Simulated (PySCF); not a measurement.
## Structure from 2D NMR

Compound of formula C6H4ClF. Correlations simulated from computed shifts and the bond graph:

HSQC (one-bond C–H):
```tsv
δH	δC
7.60	136.5
7.32	122.5
```

COSY cross peaks (H two or three bonds apart, from the bond graph; peaks can be absent where the dihedral angle is near 90°):
```tsv
δH	δH
7.60	7.32
```

HMBC (two and three bonds, from the bond graph):
```tsv
δH	δC
7.60	171.2, 140.2, 136.5, 122.5
7.32	171.2, 140.2, 136.5, 122.5
```

Carbons without hydrogens: δ 171.2, 140.2.

Calculated, not measured (PySCF 2.14): geometry from GFN2-xTB, NMR shieldings at PBE0/pcSseg-1/GIAO. No solvent model, no relativistic terms, single conformer, fast rotation and ring inversion assumed for equivalent nuclei.

Referencing at the same level of theory: TMS for ¹H and ¹³C.

Exchangeable hydrogens are left out of these lists.

Q: Work out the connectivity.

A: `c1cc(F)ccc1Cl`.

Numbering as in the mapped SMILES `[F:1][c:2]1[cH:3][cH:4][c:5]([Cl:6])[cH:7][cH:8]1`. Hydrogens are named by the atom that carries them.

δC 171.2 is C2, an aromatic carbon bearing fluorine. δC 140.2 is C5, an aromatic carbon bearing chlorine. δC 136.5 is C4/C7, an aromatic CH (δH 7.60). δC 122.5 is C3/C8, an aromatic CH (δH 7.32). HMBC from δH 7.60 reaches the proton-free carbons C2, C5. HMBC from δH 7.32 reaches the proton-free carbons C2, C5. COSY links 7.60–7.32.

This is the structure that produced the data.

Carbons that carry Cl, above all several Cl atoms, come out too deshielded, partly because spin–orbit coupling is missing. Shifts are as computed. Against solution values, carbons near 30 ppm lie about +3 ppm off and those near 130 ppm about +5 ppm; carbons on Cl a further +6 ppm. Of 1211 compounds with measured shifts, 218 miss one by over three times the rms of a fit or turn the order of signals round; such compounds aren't used in these exercises.

Cost: the PBE0/pcSseg-1 NMR shielding run behind this (12 atoms in its input) took 32 s of wall time on one thread (processor not recorded).
